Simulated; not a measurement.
**Nudged elastic band run: BrCl4FHTa**

Input:

```yaml
crystal:
  periodic: [false, false, false]
  atoms:
    - { symbol: Ta, position_ang: [-0.123609, 0.099947, 0.104203] }
    - { symbol: F, position_ang: [1.705854, 0.576564, 0.29279] }
    - { symbol: Cl, position_ang: [-0.266212, 0.277527, 2.438636] }
    - { symbol: Cl, position_ang: [0.42469, -0.55067, -2.083591] }
    - { symbol: Cl, position_ang: [-1.194154, 2.040178, -0.417236] }
    - { symbol: Cl, position_ang: [-1.825812, -1.499157, 0.135838] }
    - { symbol: Br, position_ang: [1.470196, -2.556447, 0.828251] }
    - { symbol: H, position_ang: [2.714647, -1.832742, 0.868609] }
basis:
  gaussian: { orbitals: def2-SVP }
hamiltonian:
  xc: pbe
neb:
  order_check: false
  images: 7
  f_tol: 0.05
  max_iterations: 60
  final_atoms:
    - { symbol: Ta, position_ang: [-0.19030476, -0.44074172, 0.18931939] }
    - { symbol: F, position_ang: [2.06171715, 0.33614581, 0.38661784] }
    - { symbol: Cl, position_ang: [-0.28276229, 0.01885348, 2.48649288] }
    - { symbol: Cl, position_ang: [0.40078538, -0.81132654, -2.04898592] }
    - { symbol: Cl, position_ang: [-0.51991871, 1.80606981, -0.27170719] }
    - { symbol: Cl, position_ang: [-2.27002866, -1.34624236, 0.04164429] }
    - { symbol: Br, position_ang: [1.2819986, -2.47311418, 0.78317636] }
    - { symbol: H, position_ang: [2.42411329, -0.53444431, 0.60094234] }
  initial_path:
    images:
      - { positions_ang: [[-0.123609, 0.099947, 0.104203], [1.705854, 0.576564, 0.29279], [-0.266212, 0.277527, 2.438636], [0.42469, -0.55067, -2.083591], [-1.194154, 2.040178, -0.417236], [-1.825812, -1.499157, 0.135838], [1.470196, -2.556447, 0.828251], [2.714647, -1.832742, 0.868609]] }
      - { positions_ang: [[-0.08724045, 0.074352, 0.07051201], [1.85418176, 0.41975268, 0.23692421], [-0.22076459, 0.2297444, 2.43786496], [0.3505557, -0.43581816, -2.18686168], [-1.1863927, 2.07034312, -0.35281542], [-1.6844179, -1.65272663, 0.0994335], [1.31089985, -2.50131921, 1.01661372], [2.56877833, -1.6491282, 0.84582871]] }
      - { positions_ang: [[-0.0508719, 0.048757, 0.03682102], [2.00250952, 0.26294136, 0.18105842], [-0.17531719, 0.1819618, 2.43709391], [0.2764214, -0.32096631, -2.29013237], [-1.17863139, 2.10050824, -0.28839484], [-1.54302381, -1.80629626, 0.06302899], [1.15160371, -2.44619143, 1.20497643], [2.42290966, -1.46551439, 0.82304841]] }
      - { positions_ang: [[-0.01450334, 0.02316199, 0.00313004], [2.15083728, 0.10613004, 0.12519263], [-0.12986978, 0.1341792, 2.43632287], [0.20228709, -0.20611447, -2.39340305], [-1.17087009, 2.13067336, -0.22397425], [-1.40162971, -1.95986589, 0.02662449], [0.99230756, -2.39106364, 1.39333915], [2.27704099, -1.28190059, 0.80026812]] }
      - { positions_ang: [[0.02186521, -0.00243301, -0.03056095], [2.29916504, -0.05068128, 0.06932685], [-0.08442238, 0.08639661, 2.43555183], [0.12815279, -0.09126262, -2.49667373], [-1.16310879, 2.16083847, -0.15955367], [-1.26023562, -2.11343553, -0.00978001], [0.83301142, -2.33593586, 1.58170186], [2.13117232, -1.09828678, 0.77748783]] }
      - { positions_ang: [[-0.03117728, -0.11201019, 0.02440913], [2.23980307, 0.04602549, 0.1486496], [-0.13400736, 0.06951083, 2.44828709], [0.19631094, -0.2712786, -2.38475178], [-1.00231127, 2.07214631, -0.18759205], [-1.51268388, -1.92163723, 0.00307606], [0.94525821, -2.37023044, 1.38207049], [2.20440756, -0.95732616, 0.73335146]] }
      - { positions_ang: [[-0.08421978, -0.22158737, 0.07937922], [2.1804411, 0.14273226, 0.22797234], [-0.18359233, 0.05262504, 2.46102235], [0.26446909, -0.45129458, -2.27282982], [-0.84151375, 1.98345414, -0.21563043], [-1.76513214, -1.72983894, 0.01593214], [1.05750501, -2.40452502, 1.18243911], [2.2776428, -0.81636554, 0.68921509]] }
      - { positions_ang: [[-0.13726227, -0.33116454, 0.1343493], [2.12107912, 0.23943904, 0.30729509], [-0.23317731, 0.03573926, 2.47375762], [0.33262723, -0.63131056, -2.16090787], [-0.68071623, 1.89476198, -0.24366881], [-2.0175804, -1.53804065, 0.02878821], [1.1697518, -2.4388196, 0.98280774], [2.35087804, -0.67540493, 0.64507871]] }
      - { positions_ang: [[-0.19030476, -0.44074172, 0.18931939], [2.06171715, 0.33614581, 0.38661784], [-0.28276229, 0.01885348, 2.48649288], [0.40078538, -0.81132654, -2.04898592], [-0.51991871, 1.80606981, -0.27170719], [-2.27002866, -1.34624236, 0.04164429], [1.2819986, -2.47311418, 0.78317636], [2.42411329, -0.53444431, 0.60094234]] }
```

Launched with:

```bash
$ dft run input.yaml --threads 4 --pin off --max-ram 5120MiB --backend cpu --events-out ev --progress --plain --runs-dir out
```

Output, in part (warnings, iteration lines, the closing report on the highest movable image, with atoms numbered from 0):

```
NEB end point (image 0): max|allowed force component| = 2.583e-2 eV/Å (the criterion of neb.relax_end_points is 1.000e-2)
NEB end point (image 8): max|allowed force component| = 2.256e-2 eV/Å (the criterion of neb.relax_end_points is 1.000e-2)
NEB iter   1: max|band force component| = 4.279e0 eV/Å  barrier→ = 4.3680 eV  barrier← = 4.1531 eV  Δτ_max = 0.2000 Å  (458 SCF iters)
NEB iter   2: max|band force component| = 2.874e0 eV/Å  barrier→ = 2.6621 eV  barrier← = 2.4471 eV  Δτ_max = 0.1998 Å  (279 SCF iters)
NEB iter   3: max|band force component| = 1.920e0 eV/Å  barrier→ = 1.6462 eV  barrier← = 1.4313 eV  Δτ_max = 0.2000 Å  (263 SCF iters)
NEB iter   4: max|band force component| = 1.392e0 eV/Å  barrier→ = 0.9491 eV  barrier← = 0.7342 eV  Δτ_max = 0.1974 Å  (248 SCF iters)
NEB iter   5: max|band force component| = 1.152e0 eV/Å  barrier→ = 0.7854 eV  barrier← = 0.5705 eV  Δτ_max = 0.2000 Å  (241 SCF iters)
NEB iter   6: max|band force component| = 9.657e-1 eV/Å  barrier→ = 0.6392 eV  barrier← = 0.4243 eV  Δτ_max = 0.2000 Å  (247 SCF iters)
NEB iter   7: max|band force component| = 7.649e-1 eV/Å  barrier→ = 0.4608 eV  barrier← = 0.2459 eV  Δτ_max = 0.2000 Å  (244 SCF iters)
NEB iter   8: max|band force component| = 5.113e-1 eV/Å  barrier→ = 0.4276 eV  barrier← = 0.2127 eV  Δτ_max = 0.1023 Å  (250 SCF iters)
NEB iter   9: max|band force component| = 2.422e-1 eV/Å  barrier→ = 0.4193 eV  barrier← = 0.2044 eV  CI = image 5  Δτ_max = 0.1023 Å  (234 SCF iters)
NEB iter  10: max|band force component| = 3.102e-1 eV/Å  barrier→ = 0.4078 eV  barrier← = 0.1929 eV  CI = image 5  Δτ_max = 0.0507 Å  (234 SCF iters)
NEB iter  11: max|band force component| = 6.912e-2 eV/Å  barrier→ = 0.4073 eV  barrier← = 0.1924 eV  CI = image 5  Δτ_max = 0.0193 Å  (223 SCF iters)
NEB iter  12: max|band force component| = 5.261e-2 eV/Å  barrier→ = 0.4068 eV  barrier← = 0.1918 eV  CI = image 5  Δτ_max = 0.0173 Å  (222 SCF iters)
NEB iter  13: max|band force component| = 2.809e-2 eV/Å  barrier→ = 0.4066 eV  barrier← = 0.1917 eV  CI = image 5  Δτ_max = 0.0000 Å  (449 SCF iters)
Total energy: -124371.32911024 eV, -4570.5620428865 hartree
Atom 0 at    -0.103806    -0.220088     0.157520 Å, force    -0.003272     0.006386     0.003998 eV/Å
Atom 1 at     1.934512     0.261710     0.397483 Å, force     0.003235     0.006565    -0.001286 eV/Å
Atom 2 at    -0.243203     0.151926     2.463175 Å, force     0.000901    -0.003067    -0.003908 eV/Å
Atom 3 at     0.483945    -0.673153    -2.060885 Å, force    -0.000781    -0.001845    -0.000659 eV/Å
Atom 4 at    -0.852594     1.889619    -0.347551 Å, force     0.002027    -0.005534     0.001241 eV/Å
Atom 5 at    -1.981034    -1.525454     0.094604 Å, force    -0.002496     0.000549    -0.001605 eV/Å
Atom 6 at     1.497577    -2.430168     0.816922 Å, force     0.001093     0.001553     0.000850 eV/Å
Atom 7 at     2.170203    -0.899191     0.646231 Å, force    -0.000708    -0.004608     0.001369 eV/Å
Dipole moment:    -0.023440     0.015306    -0.007186 e Å
```

The forces met the threshold. A vibrational analysis at the climbing image gives one clearly imaginary mode, 403i cm⁻¹: a first-order saddle point. The orbitals stay closed-shell, which can raise the energy where a bond breaks towards radicals; this wasn't checked here.

Final band (atoms are numbered from 1 in the order of the input):

```json
{"image": "0", "path coordinate (Å)": "0.00", "energy (eV)": "0.00", "Br7–H8 (Å)": "1.44", "F2–H8 (Å)": "2.67"}
{"image": "1", "path coordinate (Å)": "0.28", "energy (eV)": "0.01", "Br7–H8 (Å)": "1.44", "F2–H8 (Å)": "2.39"}
{"image": "2", "path coordinate (Å)": "0.55", "energy (eV)": "0.05", "Br7–H8 (Å)": "1.44", "F2–H8 (Å)": "2.10"}
{"image": "3", "path coordinate (Å)": "0.83", "energy (eV)": "0.13", "Br7–H8 (Å)": "1.46", "F2–H8 (Å)": "1.81"}
{"image": "4", "path coordinate (Å)": "1.10", "energy (eV)": "0.28", "Br7–H8 (Å)": "1.52", "F2–H8 (Å)": "1.51"}
{"image": "5", "path coordinate (Å)": "1.38", "energy (eV)": "0.41", "Br7–H8 (Å)": "1.68", "F2–H8 (Å)": "1.21"}
{"image": "6", "path coordinate (Å)": "1.65", "energy (eV)": "0.31", "Br7–H8 (Å)": "1.91", "F2–H8 (Å)": "1.04"}
{"image": "7", "path coordinate (Å)": "1.93", "energy (eV)": "0.24", "Br7–H8 (Å)": "2.11", "F2–H8 (Å)": "0.98"}
{"image": "8", "path coordinate (Å)": "2.20", "energy (eV)": "0.21", "Br7–H8 (Å)": "2.26", "F2–H8 (Å)": "0.97"}
```

The run took 5.3 min on 4 threads of Arm Neoverse V1 (shared host), peak memory 0.29 GiB.
